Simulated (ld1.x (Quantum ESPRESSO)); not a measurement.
# Plane-wave convergence, PAW potential for hydrogen (H)

H (Z = 1), PAW, made with ld1.x (Quantum ESPRESSO) 7.5 (BLYP, scalar-relativistic). Core none, reference 1s1. Waves: 1s (bound): rcut 0.80, rcutus 1.05 bohr; 1s channel at 1.65 Ry: rcut 0.80, rcutus 1.05 bohr; 2p channel at -0.15 Ry: rcut 0.65, rcutus 0.85 bohr; 2p channel at 1.45 Ry: rcut 0.65, rcutus 0.85 bohr. Local part: all-electron potential smoothed inside 0.80 bohr (lloc = -1). Core correction: none. Augmentation charge: PSQ, inside the norm-conserving radii.

The pseudo-atom Hamiltonian at the reference potential is diagonalised in spherical Bessel functions j_l(qr) that vanish at 20 bohr, with q² up to the cutoff. All-electron valence levels (Ry): 1s -0.4801.

Problem. How do the lowest levels (Ry) of each channel move with the cutoff, and are there ghosts?

Solution.

| cutoff (Ry) | s #1 | s #2 | p #1 | d #1 | f #1 | Σ f·Δε (mRy) |
| --- | --- | --- | --- | --- | --- | --- |
| 8 | -0.4332 | 0.0046 | 0.0223 | 0.0737 | 0.1183 | 46.8 |
| 12 | -0.4576 | 0.0032 | 0.0222 | 0.0737 | 0.1182 | 22.4 |
| 18 | -0.4723 | 0.0024 | 0.0222 | 0.0737 | 0.1182 | 7.7 |
| 25 | -0.4772 | 0.0022 | 0.0222 | 0.0737 | 0.1182 | 2.8 |
| 35 | -0.4796 | 0.0021 | 0.0222 | 0.0737 | 0.1182 | 0.4 |
| 45 | -0.4800 | 0.0020 | 0.0222 | 0.0737 | 0.1182 | 0.1 |
| 400 | -0.4800 | 0.0020 | 0.0222 | 0.0737 | 0.1182 | 0.0 |

Result: no extra level below or beside the all-electron valence levels (s, p, d, f tested); 10 mRy is reached at 18 Ry and 1 mRy at 35 Ry.

Timing: the run behind this needed 0.37 s on one thread (processor not recorded).
